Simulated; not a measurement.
Input (wB97X/def2-TZVPD):

Input:
```yaml
crystal:
  periodic: [false, false, false]
  atoms:
    - {symbol: Ta, position_ang: [0.05661744, 0.12723020, 0.10502001]}
    - {symbol: O, position_ang: [1.31724665, -0.78285220, -0.97746607]}
    - {symbol: O, position_ang: [-0.70968001, -1.14146538, 1.05166593]}
    - {symbol: O, position_ang: [-1.12420080, 0.76334200, -1.03250748]}
basis:
  gaussian:
    orbitals: def2-TZVPD
hamiltonian:
  xc: {name: wB97X}
total_charge: -1
```

End of the output:

```
integrals: 0.10 GiB planned
936 factors; their error is unknown
integrals: 0.14 GiB planned
245 factors; integrals over basis functions are off by at most 2.2e-5 eV
mean field: 0.82 GiB planned
mean field evaluation 1: about -7685.9894 eV, gradient 7.7e1 eV
mean field evaluation 2: about -7586.5554 eV, gradient 2.4e2 eV
mean field evaluation 4: about -7697.6910 eV, gradient 1.7e1 eV
mean field evaluation 8: about -7698.1916 eV, gradient 9.0e-2 eV
mean field evaluation 16: about -7698.1829 eV, gradient 4.2e-4 eV
mean field -7698.18289797 eV, -282.9030034847 hartree, gradient 5.5e-5 eV, S^2 0.000000; 0 other end points of the search recorded, 0 dependent functions left out
reference -7698.18285916 eV, -282.9030020585 hartree; 19, 19 occupied and 144, 144 virtual orbitals, 936 factors
Total energy: -7698.18285916 eV, -282.9030020585 hartree
```
